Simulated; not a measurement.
Cn, configuration [Rn] 5f14 6d10 7s2 (a chosen configuration; the ground configuration is not known).

Calculated with a radial shooting solver on a logarithmic mesh with Libxc functionals: scalar-relativistic Kohn-Sham, SCAN, spin-unpolarised, spherical densities, finite nucleus; meta-GGA in the generalised Kohn-Sham scheme; Fermi nuclear charge, rms radius 6.07 fm (estimated from 0.836 A^(1/3) + 0.57 fm).

Energy parts (eV):
| part | energy |
|---|---|
| total | -1276653.37 |
| kinetic | 1689491.03 |
| electron-nucleus | -3402545.95 |
| Hartree | 455002.50 |
| exchange-correlation | -18600.95 |

Orbitals (lengths in bohr, moments of r in powers of bohr; r(max) is where P^2 peaks):
| orbital | occ. | eigenvalue (eV) | <r> | <r^4> | r(max) |
|---|---|---|---|---|---|
| 1s | 2 | -192329.9 | 0.009808 | 6.225e-08 | 0.005268 |
| 2s | 2 | -39194.21 | 0.04117 | 7.564e-06 | 0.03428 |
| 2p | 6 | -29443.55 | 0.04155 | 9.216e-06 | 0.03183 |
| 3s | 2 | -10516.79 | 0.1075 | 0.0002694 | 0.09926 |
| 3p | 6 | -7910.293 | 0.1172 | 0.0004014 | 0.1078 |
| 3d | 10 | -6322.601 | 0.1083 | 0.0003253 | 0.08954 |
| 4s | 2 | -3007.384 | 0.2294 | 0.005030 | 0.2203 |
| 4p | 6 | -2163.115 | 0.2574 | 0.008179 | 0.2464 |
| 4d | 10 | -1556.446 | 0.2661 | 0.009998 | 0.2493 |
| 4f | 14 | -994.4439 | 0.2528 | 0.009123 | 0.2105 |
| 5s | 2 | -775.7097 | 0.4540 | 0.07333 | 0.4394 |
| 5p | 6 | -496.3663 | 0.5241 | 0.1329 | 0.5037 |
| 5d | 10 | -275.1526 | 0.5909 | 0.2280 | 0.5531 |
| 6s | 2 | -134.9024 | 0.9310 | 1.306 | 0.8743 |
| 5f | 14 | -73.1110 | 0.7088 | 0.5726 | 0.6112 |
| 6p | 6 | -61.3043 | 1.170 | 3.422 | 1.062 |
| 7s | 2 | -9.5171 | 2.470 | 75.40 | 2.094 |
| 6d | 10 | -8.3526 | 1.750 | 23.93 | 1.388 |

The highest occupied level is 6d at -8.353 eV. The electron density at the nucleus is 4.052e+07 e/bohr^3 (large components only).

Cost: the run behind this took 0.23 s on one thread (processor not recorded).
